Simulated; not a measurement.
cis-Pt(CN)2(PF3)2 (P₂PtC₂N₂F₆), relaxed as a singlet with RKS PBE-D4/def2-SVP, starting from the GFN2-xTB geometry. Force threshold 0.03 eV/Å.

In the def2 sets Pt takes a core potential; there is no spin–orbit coupling.

Start:

Cartesian coordinates in Å:
```
Pt -0.404 -0.467 -0.566
C -2.171 -0.539 -1.393
N -3.232 -0.511 -1.819
C -0.040 -2.016 -1.696
N 0.264 -2.920 -2.327
P 1.671 -0.354 0.452
F 2.780 -1.451 0.645
F 1.609 0.047 1.979
F 2.671 0.790 0.043
P -0.788 1.376 0.780
F -1.844 2.535 0.662
F 0.457 2.341 0.911
F -0.974 1.170 2.329
```

```csv
step,energy (eV),largest force component (eV/Å),SCF passes
1,-43135.0388,4.045,22
2,-43135.5860,0.570,27
3,-43135.7080,0.935,27
4,-43135.7609,0.561,21
5,-43135.7831,0.164,22
6,-43135.7917,0.114,21
7,-43135.7930,0.177,20
8,-43135.7952,0.148,21
9,-43135.7971,0.040,23
10,-43135.7979,0.055,22
11,-43135.7985,0.103,21
12,-43135.7991,0.083,21
13,-43135.7997,0.048,20
14,-43135.8005,0.085,21
15,-43135.8010,0.077,22
16,-43135.8020,0.056,21
17,-43135.8027,0.117,22
18,-43135.8038,0.064,22
19,-43135.8043,0.064,21
20,-43135.8049,0.062,21
21,-43135.8055,0.036,20
22,-43135.8058,0.028,21
23,-43135.8060,0.031,21
24,-43135.8060,0.019,15
```

Force components are those of the run's own axes.

End:

```tsv
atom	x (Å)	y (Å)	z (Å)
Pt1	-0.2622	-0.3031	-0.3668
C2	-2.1284	-0.3742	-1.0755
N3	-3.2398	-0.3774	-1.4609
C4	0.2336	-1.8151	-1.5741
N5	0.5742	-2.7027	-2.2669
P6	1.9086	-0.3930	0.3023
F7	2.4088	-1.7665	0.9155
F8	2.4163	0.6173	1.4253
F9	3.0103	-0.1522	-0.8120
P10	-1.0338	1.4042	0.9209
F11	-1.6435	2.6535	0.1594
F12	-0.0277	2.1428	1.9117
F13	-2.2164	1.0663	1.9212
```

By distances, no bond broke or formed. The bond that changes most is Pt1–C4, from 1.95 to 2.00 Å (atoms count from 1).

The force fell under the threshold at step 22, but the optimiser went on. No frequencies were taken in this run, so the end may be a saddle point.

It took 100 s on 6 threads of Intel Xeon on a shared host.
